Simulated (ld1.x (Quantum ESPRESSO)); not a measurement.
## Logarithmic derivatives: Bk, TM semilocal

* Element: Bk
* Generator: ld1.x (Quantum ESPRESSO) 7.5
* Type: norm-conserving Troullier–Martins (semilocal form)
* Functional: PBEsol
* Relativity: scalar-relativistic
* Frozen core: [Xe] 4f14 5d10 6s2
* Valence charge: 17
* Reference configuration: 5f8 6p6 6d1 7s2 7p0
* Partial waves: 7s (bound): rc 2.40 bohr; 6d (bound): rc 3.95 bohr; 5f (bound): rc 1.05 bohr; 6p (bound): rc 2.35 bohr
* Local potential: the p channel
* Core correction: Bessel-smoothed model core inside 0.80 bohr

The phase is arctan(r·u′/u) with u = r·R(r), unwrapped; energies in Ry, scanned from -4 to 5 Ry. A pole is an energy at which the radial function vanishes at the test radius. The pseudo phase is shifted by a multiple of π to meet the all-electron one at the reference energy, and phase errors are pseudo minus all-electron; the curves can meet again beyond the range given. Levels narrower than the energy grid can be missing from the lists of poles. n/a: not evaluated, since a narrow level or a reset projector energy made the automatic matching unsafe.

For each channel, where are the poles, and over which energies does the pseudopotential scatter like the atom?

```json
{"channel": "s", "radius (bohr)": "4.29", "reference energy (Ry)": "-0.34", "poles, all-electron": "0.13, 3.30", "poles, pseudo": "0.10, 1.02, 4.05", "unbroken range about the reference energy with phases within 0.05 rad": "below 0.4", "phase error 1 Ry above the reference energy (rad)": "-0.311"}
{"channel": "p", "radius (bohr)": "4.29", "reference energy (Ry)": "-1.95", "poles, all-electron": "0.98, 4.53", "poles, pseudo": "0.88, 3.94", "unbroken range about the reference energy with phases within 0.05 rad": "n/a", "phase error 1 Ry above the reference energy (rad)": "n/a"}
{"channel": "d", "radius (bohr)": "4.29", "reference energy (Ry)": "-0.14", "poles, all-electron": "0.06, 2.40", "poles, pseudo": "0.06, 2.45", "unbroken range about the reference energy with phases within 0.05 rad": "below 0.8", "phase error 1 Ry above the reference energy (rad)": "+0.082"}
{"channel": "f", "radius (bohr)": "4.29", "reference energy (Ry)": "-0.56", "poles, all-electron": "-0.54, 1.69, 4.60", "poles, pseudo": "-0.54, 1.69, 4.60", "unbroken range about the reference energy with phases within 0.05 rad": "not even at the reference energy", "phase error 1 Ry above the reference energy (rad)": "+0.000"}
```

Phases in the p channel:

```json
{"E (Ry)": "-4.00", "all-electron": "1.449", "pseudo": "1.449"}
{"E (Ry)": "-3.52", "all-electron": "1.440", "pseudo": "1.440"}
{"E (Ry)": "-3.04", "all-electron": "1.429", "pseudo": "1.429"}
{"E (Ry)": "-2.56", "all-electron": "1.413", "pseudo": "1.413"}
{"E (Ry)": "-2.08", "all-electron": "1.379", "pseudo": "1.379"}
{"E (Ry)": "-1.60", "all-electron": "-1.767", "pseudo": "-1.767"}
{"E (Ry)": "-1.12", "all-electron": "-1.821", "pseudo": "-1.821"}
{"E (Ry)": "-0.64", "all-electron": "-1.934", "pseudo": "-1.938"}
{"E (Ry)": "-0.16", "all-electron": "-2.466", "pseudo": "-2.521"}
{"E (Ry)": "0.32", "all-electron": "-4.352", "pseudo": "-4.404"}
{"E (Ry)": "0.80", "all-electron": "-4.662", "pseudo": "-4.689"}
{"E (Ry)": "1.28", "all-electron": "-4.776", "pseudo": "-4.810"}
{"E (Ry)": "1.76", "all-electron": "-4.887", "pseudo": "-4.974"}
{"E (Ry)": "2.24", "all-electron": "-5.173", "pseudo": "-6.043"}
{"E (Ry)": "2.72", "all-electron": "-7.104", "pseudo": "-7.581"}
{"E (Ry)": "3.20", "all-electron": "-7.653", "pseudo": "-7.757"}
{"E (Ry)": "3.68", "all-electron": "-7.768", "pseudo": "-7.827"}
{"E (Ry)": "4.16", "all-electron": "-7.823", "pseudo": "-7.875"}
{"E (Ry)": "4.64", "all-electron": "-7.862", "pseudo": "-7.923"}
```

Cost: the run behind this needed 2.8 s (wall time) on one thread (processor not recorded).
